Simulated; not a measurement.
Values are calculated unless marked as measured or tabulated.
Problem. Code: a radial shooting solver on a logarithmic mesh with Libxc functionals. Model: non-relativistic Kohn-Sham, PBE, spin-polarised, spherical densities, point nucleus; open shells are filled with parallel spins first (spin-orbit coupling, left out, can overturn this in heavy ions). Response by self-consistent Sternheimer equations with the Hartree and adiabatic LDA kernel. For heavy and open-shell atoms this level of theory can miss by tens of per cent. Rank B3+, Ag, Cm2+, Pa+, Rn+ (NIST ground configurations) by static dipole polarisability, largest first.

Solution. Pa+ 135.8, Ag 58.84, Rn+ 23.73, Cm2+ 10.50, B3+ 0.02052 bohr^3.

Time and hardware: 5 timed runs behind this needed 0.1 to 2.5 s of wall time each (median 2.3 s), on one thread (processor not recorded).
